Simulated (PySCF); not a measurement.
**Electron correlation in Hs⁸⁹⁺ (hassium, charge +89)**

[Ar] 3d1, 2D determinant. Computed with PySCF 2.14 in an uncontracted even-tempered set (16 s from 36 bohr⁻², ratio 2.5; 13 p from 46 bohr⁻², ratio 2.5; 7 d from 46 bohr⁻², ratio 2.5; 4 f from 160 bohr⁻², ratio 2.7; 3 g from 240 bohr⁻², ratio 2.7), with scalar relativity by spin-free X2C-1e. Frozen: [Ne]; 9 electrons correlated; the 22 highest virtual orbitals of each spin left out.

MP2 pair energies summed by pair of shells (mhartree):

```json
{"pair": "3p-3p", "energy": "-343.23", "share (%)": "69.0"}
{"pair": "3s-3p", "energy": "-66.70", "share (%)": "13.4"}
{"pair": "3p-3d", "energy": "-60.29", "share (%)": "12.1"}
{"pair": "3s-3s", "energy": "-14.58", "share (%)": "2.9"}
{"pair": "3s-3d", "energy": "-12.53", "share (%)": "2.5"}
```

Total MP2 correlation energy: -497.33 mhartree.

At this charge the one-electron X2C treatment keeps the bare 1/r₁₂, with no two-electron picture change or Breit term. The effect here is smaller than on the frozen 1s shell; and a scalar Hamiltonian misses the large spin-orbit splitting of the p shells, which matters for ns² → np² pairs.
